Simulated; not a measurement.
Results of a calculation; reference values are marked as such.
Initial-state core-level shifts of the berkelium ion Bk+ when its valence configuration changes from [Rn] 5f9 7s1. Level of theory: scalar-relativistic Kohn-Sham, BLYP, spin-polarised, spherical densities, finite nucleus; open shells are filled with parallel spins first (spin-orbit coupling, left out, can overturn this in heavy ions); Fermi nuclear charge, rms radius 5.82 fm (estimated from 0.836 A^(1/3) + 0.57 fm) (a radial shooting solver on a logarithmic mesh with Libxc functionals). Shifts are changes of the shell-averaged eigenvalues in eV (positive: less bound); the change of the density at the nucleus, which sets a Mossbauer isomer shift, is in e/bohr^3, on a base of 1.055e+07.

valence	1s	4s	4d	6p	density at nucleus
5f9 7p1	-1.591	-1.564	-1.565	-1.600	-261
5f9 6d1	+0.920	+0.940	+0.943	+1.018	-256
5f8 7s2	-6.068	-6.563	-6.556	-4.027	+446
5f8 6d1 7p1	-6.196	-6.660	-6.650	-4.076	-146
5f6 6d1 7s2 7p1	-20.277	-22.001	-21.948	-12.285	+939
5f7 6d2 7s1	-9.566	-10.615	-10.588	-4.945	+305
5f6 6d3 7s1	-15.130	-16.815	-16.760	-7.449	+491
5f8.5 6d0.5 7s1	-2.268	-2.498	-2.494	-1.283	+69
5f10	+4.743	+5.134	+5.133	+3.350	-339

Run times: 10 timed runs behind this took 0.46 to 0.5 s of wall time each (median 0.48 s), on one thread (processor not recorded).
